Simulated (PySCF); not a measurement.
Molecule: `InChI=1S/C2H2BrF3/c3-1-2(4,5)6/h1H2`.

Atoms are numbered as in `[F:1][C:2]([F:3])([F:4])[CH2:5][Br:6]`. Hydrogens are named by the atom that carries them.

Geometry PBE0-D3(BJ)/def2-SVP throughout; GIAO in PySCF 2.14, gas phase, one conformer, non-relativistic; equivalent atoms averaged; basis pcSseg-2.

(1) How do the absolute shieldings σ depend on the functional? (ppm; last column core-seconds on shared hosts with different chips, so compare them loosely; the GGAs took longer than the global hybrids here, which isn't the general rule, and the cause wasn't traced)

(2) Which nucleus moves most, in ppm?

Results:

(1) 
| functional | kind | F1/F3/F4 | C2 | C5 | Br6 | H(C5) | core-s |
| --- | --- | --- | --- | --- | --- | --- | --- |
| HF | Hartree–Fock | 298.8 | 76.0 | 154.9 | 2523.2 | 28.29 | 20 |
| LDA | LDA | 235.6 | 36.9 | 137.4 | 2280.1 | 27.16 | 35 |
| PBE | GGA | 240.9 | 40.0 | 137.3 | 2290.5 | 27.63 | 39 |
| BLYP | GGA | 240.8 | 34.8 | 131.5 | 2240.2 | 27.79 | 41 |
| BP86 | GGA | 242.0 | 40.0 | 136.7 | 2284.7 | 27.69 | 39 |
| OPBE | GGA | 249.7 | 50.4 | 143.7 | 2337.2 | 27.70 | 39 |
| KT2 | GGA | 242.4 | 48.2 | 142.1 | 2331.5 | 27.59 | 41 |
| KT3 | GGA | 247.9 | 49.0 | 140.8 | 2314.8 | 27.78 | 41 |
| B97-D | GGA | 249.3 | 43.1 | 135.9 | 2270.4 | 27.82 | 41 |
| B3LYP | global hybrid | 254.1 | 43.4 | 136.9 | 2306.9 | 27.86 | 34 |
| PBE0 | global hybrid | 257.7 | 50.2 | 143.4 | 2368.2 | 27.77 | 34 |
| mPW1PW91 | global hybrid | 258.4 | 49.5 | 142.5 | 2360.1 | 27.82 | 35 |
| WP04 | global hybrid | 257.1 | 33.3 | 127.4 | 2193.8 | 28.12 | 27 |
| B97-2 | global hybrid | 260.2 | 50.9 | 142.3 | 2348.7 | 27.87 | 26 |
| BHandHLYP | global hybrid | 271.9 | 55.8 | 144.0 | 2393.2 | 27.97 | 26 |
| CAM-B3LYP | range-separated hybrid | 258.5 | 46.7 | 141.7 | 2332.5 | 27.87 | 37 |
| wB97X-D | range-separated hybrid | 261.3 | 50.2 | 144.2 | 2355.2 | 27.97 | 75 |
| LC-wPBE | range-separated hybrid | 263.1 | 50.9 | 149.5 | 2377.2 | 27.99 | 41 |

(2) Br6 (bromine bonded to C): from 2193.8 ppm with WP04 to 2523.2 ppm with HF. The smallest spread is 1.14 ppm, at H(C5). Proton shifts span only some 12 ppm, so a few tenths of a ppm matter as much there as several ppm in carbon.

Relativistic effects, spin–orbit coupling among them, are left out; they matter for Br and for the light atoms bonded to it.

Hardware used for the timed runs behind this: one thread of various Arm Neoverse and Intel Xeon processors. The machines were shared with other jobs.
